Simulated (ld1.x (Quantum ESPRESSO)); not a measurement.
## LDA (PZ) RRKJ dataset for aluminium (Al), scalar-relativistic all-electron reference.

ld1.x (Quantum ESPRESSO) 7.5 was run on this input:

```
&input
   title='Al', zed=13., rel=1, dft='PZ', iswitch=3,
   config='[Ne] 3s2 3p1 3d-2',
   nld=3, rlderiv=2.40, eminld=-3.0, emaxld=5.0, deld=0.02
 /
 &inputp
   pseudotype=2, tm=.false., rho0=0.001, lloc=1,
   nlcc=.true., rcore=0.50,
   file_pseudopw='Al.UPF', file_wfcaegen='ae.wfc', file_wfcncgen='nc.wfc', file_beta='beta', file_chi='chi'
 /
3
3S  1  0   2.00   0.00  0.65  0.65  0.0
3D  3  2  -2.00   0.25  1.75  1.75  0.0
3P  2  1   1.00   0.00  2.20  2.20  0.0
 &test
   configts(1)='3s2 3p1'
 /
```

Command:

```bash
ld1.x < Al.in > Al.out
```

The program printed (shortened: banner, matrices, multipoles, cross overlaps and the repeated all-electron block are left out):

```
[... start of the log left out ...]
     Encl =   -1158.185239 Ry,    -579.092619 Ha,  -15757.912938 eV
     Eh   =     225.717896 Ry,     112.858948 Ha,    3071.048423 eV
     Exc  =     -34.948269 Ry,     -17.474134 Ha,    -475.495419 eV

     normalization and overlap integrals

     s(1S/1S) =  1.000000  <r> =   0.1206  <r2> =    0.0196  r(max) =   0.0789
     s(2S/2S) =  1.000000  <r> =   0.6291  <r2> =    0.4751  r(max) =   0.4954
     s(2P/2P) =  1.000000  <r> =   0.6047  <r2> =    0.4656  r(max) =   0.4264
     s(3S/3S) =  1.000000  <r> =   2.5337  <r2> =    7.5170  r(max) =   2.0597
     s(3P/3P) =  1.000000  <r> =   3.4387  <r2> =   14.2581  r(max) =   2.6447

     ------------------------ End of All-electron run ------------------------

     --------------------- Generating NC pseudopotential ---------------------

      Generating local pot.: lloc=1, matching radius rcloc =   2.2000

      Computing core charge for nlcc:

       r > 0.50 : true rho core
       r < 0.50 : rho core = a sin(br)/r    a=  28.86  b=   4.27

      Integrated core pseudo-charge :   7.82

      Wfc   3S  rcut= 0.644  Estimated cut-off energy=      136.59 Ry
      Using 4 Bessel functions for this wfc, rho(0) = 0.001
     l=   0 Node at 0.05698602
      This function has    1 nodes for 0 < r <    0.644

 %%%%%%%%%%%%%%%%%%%%%%%%%%%%%%%%%%%%%%%%%%%%%%%%%%%%%%%%%%%%%%%%%%%%%%%%%%%%%%
     Error in routine compute_phi (1):
     phi has nodes before r_c
 %%%%%%%%%%%%%%%%%%%%%%%%%%%%%%%%%%%%%%%%%%%%%%%%%%%%%%%%%%%%%%%%%%%%%%%%%%%%%%

     stopping ...
```

The run stopped because the RRKJ expansion in Bessel functions gave a pseudo-wave with a node inside its radius.

The run took about 0.05 s on one core of a shared server CPU.
